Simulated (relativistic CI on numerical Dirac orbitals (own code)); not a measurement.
## Level scheme of Bk⁷⁴⁺

Method of calculation: Dirac-Coulomb-Breit CI, separate exchange-only KLI orbitals for each configuration, a model potential for QED, unscaled Slater integrals (own radial code, finite nucleus).

Configuration list (outside the closed core [Ne]): 3s2 3p6 3d5, 3s2 3p5 3d6, 3s2 3p4 3d7, 3s 3p6 3d6, 3p6 3d7, 3s 3p5 3d7, 3s2 3p6 3d4 4s, 3s2 3p6 3d4 4p, 3s2 3p4 3d6 4s, 3s2 3p5 3d5 4s, 3s2 3p6 3d4 4f, 3s2 3p6 3d3 4s2, 3s 3p6 3d5 4s. Levels of other configurations are missing.

The lowest level is 3s2 3p6 3d5 2D_5/2, with 28 % of that term; Hund's rules for 3s2 3p6 3d5 give 6S with J = 5/2, of which the calculation keeps J, while another term leads.

```csv
No.,Configuration,Term,J,E (10³ cm⁻¹),%,Next component (%),jj configuration (%)
1,3s2 3p6 3d5,2D,5/2,0.0,28,22 4P,3d5/2 (99)
2,3s2 3p6 3d5,6S,5/2,1914.2,28,25 4P,3d3/2^3 3d5/2^2 (99)
3,3s2 3p6 3d5,4G,7/2,2033.4,29,27 2F,3d3/2^3 3d5/2^2 (100)
4,3s2 3p6 3d5,2H,11/2,2034.0,48,27 4G,3d3/2^3 3d5/2^2 (100)
5,3s2 3p6 3d5,4D,3/2,2066.2,36,25 4P,3d3/2^3 3d5/2^2 (100)
6,3s2 3p6 3d5,2G,9/2,2114.3,38,23 4F,3d3/2^3 3d5/2^2 (100)
7,3s2 3p6 3d5,2D,5/2,2168.5,42,22 2F,3d3/2^3 3d5/2^2 (99)
8,3s2 3p6 3d5,2F,7/2,2214.6,39,38 2G,3d3/2^3 3d5/2^2 (100)
9,3s2 3p6 3d5,2S,1/2,2240.5,37,31 4P,3d3/2^3 3d5/2^2 (98)
10,3s2 3p6 3d5,2D,3/2,2450.7,68,14 4F,3d3/2^3 3d5/2^2 (99)
11,3s2 3p6 3d5,6S,5/2,3935.0,40,26 4G,3d3/2^2 3d5/2^3 (99)
12,3s2 3p6 3d5,4G,11/2,4026.4,52,48 2I,3d3/2^2 3d5/2^3 (100)
13,3s2 3p6 3d5,4D,7/2,4036.9,52,43 4G,3d3/2^2 3d5/2^3 (100)
14,3s2 3p6 3d5,4G,9/2,4054.4,66,34 2G,3d3/2^2 3d5/2^3 (100)
15,3s2 3p6 3d5,2I,13/2,4072.1,100,,3d3/2^2 3d5/2^3 (100)
16,3s2 3p6 3d5,4D,1/2,4135.6,80,19 2S,3d3/2^2 3d5/2^3 (100)
17,3s2 3p6 3d5,4P,3/2,4142.6,54,36 4F,3d3/2^2 3d5/2^3 (99)
18,3s2 3p6 3d5,2F,5/2,4148.2,43,34 4D,3d3/2^2 3d5/2^3 (100)
19,3s2 3p6 3d5,2H,9/2,4201.1,54,46 4F,3d3/2^2 3d5/2^3 (100)
20,3s2 3p6 3d5,2G,7/2,4229.2,61,36 2F,3d3/2^2 3d5/2^3 (100)
21,3s2 3p6 3d5,2D,3/2,4258.0,81,19 4D,3d3/2^2 3d5/2^3 (99)
22,3s2 3p6 3d5,4F,5/2,4268.3,66,27 2D,3d3/2^2 3d5/2^3 (100)
23,3s2 3p6 3d5,2G,7/2,4335.1,50,31 2F,3d3/2^2 3d5/2^3 (99)
24,3s2 3p6 3d5,4P,1/2,4343.4,51,45 2P,3d3/2^2 3d5/2^3 (98)
25,3s2 3p6 3d5,2G,9/2,4440.3,82,10 4F,3d3/2^2 3d5/2^3 (100)
26,3s2 3p6 3d5,2P,3/2,4627.8,74,23 2D,3d3/2^2 3d5/2^3 (99)
27,3s2 3p6 3d5,2D,5/2,4683.2,83,9 2F,3d3/2^2 3d5/2^3 (99)
28,3s2 3p5 3d6,4G°,11/2,5599.2,44,25 6F°,3p3/2^3 3d5/2^2 (99)
29,3s2 3p5 3d6,2D°,5/2,5698.4,32,23 4P°,3p3/2^3 3d5/2^2 (99)
30,3s2 3p5 3d6,4F°,9/2,5716.2,39,26 2G°,3p3/2^3 3d5/2^2 (99)
31,3s2 3p5 3d6,4D°,7/2,5764.9,38,26 2F°,3p3/2^3 3d5/2^2 (99)
32,3s2 3p5 3d6,2P°,1/2,5840.5,43,21 4D°,3p3/2^3 3d5/2^2 (99)
33,3s2 3p5 3d6,4D°,7/2,6005.2,30,29 2F°,3p3/2^3 3d5/2^2 (99)
34,3s2 3p6 3d5,4P,5/2,6082.6,32,24 2F,3d3/2 3d5/2^4 (99)
35,3s2 3p5 3d6,2P°,3/2,6093.4,37,18 4D°,3p3/2^3 3d5/2^2 (98)
36,3s2 3p6 3d5,2F,7/2,6189.2,28,25 4G,3d3/2 3d5/2^4 (100)
37,3s2 3p6 3d5,2H,11/2,6191.0,52,27 2I,3d3/2 3d5/2^4 (100)
38,3s2 3p6 3d5,4D,3/2,6228.5,33,25 2D,3d3/2 3d5/2^4 (100)
39,3s2 3p5 3d6,2D°,5/2,6240.8,28,22 2F°,3p3/2^3 3d5/2^2 (99)
40,3s2 3p5 3d6,2P°,3/2,6252.4,27,23 2D°,3p3/2^3 3d5/2^2 (99)
41,3s2 3p6 3d5,2G,9/2,6279.0,46,21 4F,3d3/2 3d5/2^4 (100)
42,3s2 3p6 3d5,2D,5/2,6336.9,53,23 2F,3d3/2 3d5/2^4 (99)
43,3s2 3p6 3d5,2G,7/2,6379.5,45,37 2F,3d3/2 3d5/2^4 (100)
44,3s2 3p6 3d5,2S,1/2,6447.0,40,35 2P,3d3/2 3d5/2^4 (99)
45,3s2 3p6 3d5,2D,3/2,6646.1,72,14 2P,3d3/2 3d5/2^4 (99)
```

Energies count from the lowest computed level; ° marks odd parity. Filled j subshells are mostly left out of the jj labels.

The mean weight of the leading LS term, summed over parents, in these 45 levels is 49 %, and that of the leading jj configuration (from the same eigenvectors) 99 %, so jj coupling describes them better and the LS labels are nominal.

At this charge energies of transitions that change n are usually good to better than 1 %, and those within a shell (Δn = 0) to a few per cent.

LS names give the leading component of a level, which can be under half, so a name can repeat, a term be missing and a line seem to break the LS rules.

Timing: the run behind this needed 2.3 s (wall time) on one thread (processor not recorded).
